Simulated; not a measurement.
Results of a calculation; reference values are marked as such.
All-electron atom: Ac LXXX in [Ne].

Code: a radial shooting solver on a logarithmic mesh with Libxc functionals. Model: Dirac Kohn-Sham, relativistic LDA (MacDonald-Vosko exchange, VWN5 correlation), spin-unpolarised, spherical densities, finite nucleus; Fermi nuclear charge, rms radius 5.6697 fm.

Energy parts (eV):
| part | energy |
|---|---|
| total | -456072.06 |
| kinetic | 575125.19 |
| electron-nucleus | -1056106.04 |
| Hartree | 28086.16 |
| exchange-correlation | -3177.37 |

Orbitals (lengths in bohr, moments of r in powers of bohr; r(max) is where P^2 peaks):
| orbital | occ. | eigenvalue (eV) | r(max) | small-component weight |
|---|---|---|---|---|
| 1s1/2 | 2 | -114030.5 | 0.008663 | 1.17e-01 |
| 2s1/2 | 2 | -27137.01 | 0.05089 | 2.82e-02 |
| 2p1/2 | 2 | -26573.52 | 0.03652 | 2.82e-02 |
| 2p3/2 | 4 | -23259.50 | 0.04485 | 2.44e-02 |

The highest occupied level is 2p3/2 at -23259 eV. Summed over all electrons, <r^2> = 0.03048 bohr^2, which gives a Langevin (diamagnetic) susceptibility term of -0.0241 x 10^-6 cm^3/mol. The density falls to 0.001 e/bohr^3 at r = 0.26 bohr.

Run time: the run behind this took 0.03 s of wall time on one thread (processor not recorded).
